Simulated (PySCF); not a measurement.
H4NSi, charge -1, singlet, at a GFN2-xTB geometry (a state made from the parent by changing its charge) (in this run its highest filled SCF level lies above zero, so its values depend strongly on the basis, on diffuse functions most of all). Base run: PySCF with B3LYP/def2-SVP.

PySCF was given this input:
```python
from pyscf import gto, scf, dft

mol = gto.Mole()
mol.atom = '''
    N     1.060816   -0.446749   -0.278868
    Si   -0.432845    0.146065    0.084595
    H     1.844198    0.031176    0.166232
    H    -0.949830    0.136331    1.526224
    H    -1.448068   -0.671379   -0.651863
    H    -0.812176    1.586205   -0.272849
'''
mol.basis = 'def2-svp'
mol.charge = -1
mol.spin = 0
mol.verbose = 4
mol.build()

mf = dft.RKS(mol)
mf.xc = 'b3lyp'
mf.kernel()
```

Variants of this job, named by their change:

| change | ΔE vs base (mEh) | fitting functions |
|---|---|---|
| base | 0.000 | - |
| auxbasis = def2-universal-jfit | 350.5 | 144 |
| only_dfj = on; auxbasis = def2-universal-jfit | -0.277 | 144 |
| auxbasis = def2-tzvp-ri | -15.355 | 249 |
| auxbasis = autoaux | -0.005 | 367 |
| auxbasis = default (with mf = mf.density_fit()) | -0.091 | 277 |
| auxbasis = def2-universal-jkfit | -0.091 | 277 |
| auxbasis = cc-pvtz-jkfit | -0.020 | 320 |
| auxbasis = def2-svp-ri | -311.3 | 166 |
| exchange = seminumerical (SGX) (with mf = sgx.sgx_fit(mf, auxbasis='def2-universal-jfit'); with mf.with_df.dfj = True) | -0.273 | 144 |

A fitting set is made for a task (jfit for Coulomb, jkfit for Coulomb and exchange, ri for correlation) and for a family of orbital bases.
